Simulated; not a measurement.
`C[SiH2][NH][AlH2]` → `N[CH]([AlH2])[SiH3]`  (isomerisation)

Gas-phase electronic energies from the program, PBE0-D4/def2-TZVP geometries. CCSD(T)/CBS is the MP2 limit (def2-TZVPP, def2-QZVPP) plus CCSD(T) − MP2 in def2-TZVPP, frozen cores. One conformer a species, not always the lowest.

```
             level  ΔE (kcal/mol)
SCS-MP2/def2-TZVPP           63.2
   CCSD/def2-TZVPP           62.3
```

Question: What does CCSD(T)/CBS give? (An estimate is asked.)

Answer: the program gave: +61.9 kcal/mol. The listed levels differ from it by 1.3, 0.4 kcal/mol.

Largest T1 diagnostic among the species: 0.011.

In def2-TZVPP, CCSD(T) changes the Hartree–Fock value by −3.1 kcal/mol (the triples alone add −0.5 kcal/mol) and MP2 changes it by −1.3 kcal/mol. From PBE to PBE0 (25 % exact exchange), in def2-TZVPP and without D4, ΔE moves by +1.5 kcal/mol.

CCSD(T)/CBS has its own doubt, a few kJ/mol and more with outer-core shells, so smaller differences from it don't rank the levels.

Wall times of runs on species here (12 atoms): PBE0-D4/def2-TZVPP single point (2 runs), 2.8 to 3.2 s each; CCSD(T)/def2-TZVPP single point (2 runs), 1.7 to 1.8 min each. They ran on 4 threads of Arm Neoverse V1. The hosts were shared, and the program was a development build.
